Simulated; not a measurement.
`N=C(F)O[SiH3]` + `N[AsH2]` → `[SiH3]N[AsH2]` + `N=C(O)F` at 700 K and 1 bar (ligand exchange at the Si–O bond).

Computed with an electronic-structure code on PBE0-D4/def2-TZVP structures; ΔE is electronic, products minus reactants. CCSD(T)/CBS adds triple-zeta CCSD(T) − MP2 to the extrapolated MP2 energy (def2 sets, frozen cores). For As outer-core shells are correlated without core-valence functions, which leaves a few kJ/mol of doubt a bond. Scalar relativity is left out up to krypton. Each species was taken in one conformer, which may not be the lowest.

| species | CCSD(T)/CBS energy (Eh) | H − E (kJ/mol) | S (J/(mol·K)) |
| --- | --- | --- | --- |
| `N=C(F)O[SiH3]` | -559.21604 | 210.3 | 434.9 |
| `N[AsH2]` | -2292.09958 | 152.3 | 328.9 |
| `[SiH3]N[AsH2]` | -2582.40077 | 216.7 | 432.7 |
| `N=C(O)F` | -268.91127 | 146.3 | 333.9 |

H − E and S are ideal-gas, rigid-rotor, harmonic terms from PBE0-D4/def2-TZVP, for one conformer and one mirror image of each species. 1 Eh = 2625.50 kJ/mol, R = 8.31446 J/(mol·K).

By hand: ΔE, ΔH, ΔS and ΔG.

ΔE = (-2582.40077) + (-268.91127) − (-559.21604) − (-2292.09958) = 0.00358 Eh = 9.4 kJ/mol. Δ(H − E) = 216.7 + 146.3 − 210.3 − 152.3 = 0.4, so ΔH = 9.8 kJ/mol. ΔS = 432.7 + 333.9 − 434.9 − 328.9 = 2.8 J/(mol·K). ΔG = 9.8 − 700 × (2.8)/1000 = 7.8 kJ/mol.

By hand: the equilibrium constant, and the temperature at which ΔG would vanish if ΔH and ΔS stayed fixed.

log₁₀ K = −ΔG/(RT ln 10) = -0.6. ΔG = 0 at ΔH/ΔS = 3500 K, far beyond where these terms or the molecules hold.

The number of gas molecules stays the same, so ΔS is small and ΔH decides. A doubt of 5 kJ/mol in ΔE shifts log₁₀ K by 0.4 here. Other conformers and mirror images would add mixing entropy, several J/(mol·K) or more a flexible species. Modes under 60 cm⁻¹, often nearly free rotors, make the harmonic entropy too high. These are equilibria of isolated gas molecules and say nothing of rates. Largest T1 diagnostic: 0.013 (customary marks: 0.02 for closed shells, 0.045 for open ones).

Wall times of runs on species here (6 to 9 atoms): PBE0-D4/def2-TZVP relaxation (4 runs), 14 to 96 s each; PBE0-D4/def2-TZVP vibrational analysis (4 runs), 36 s to 3.4 min each. They ran on 2 threads of various Arm Neoverse and Intel Xeon processors. The hosts were shared, and the program was a development build.
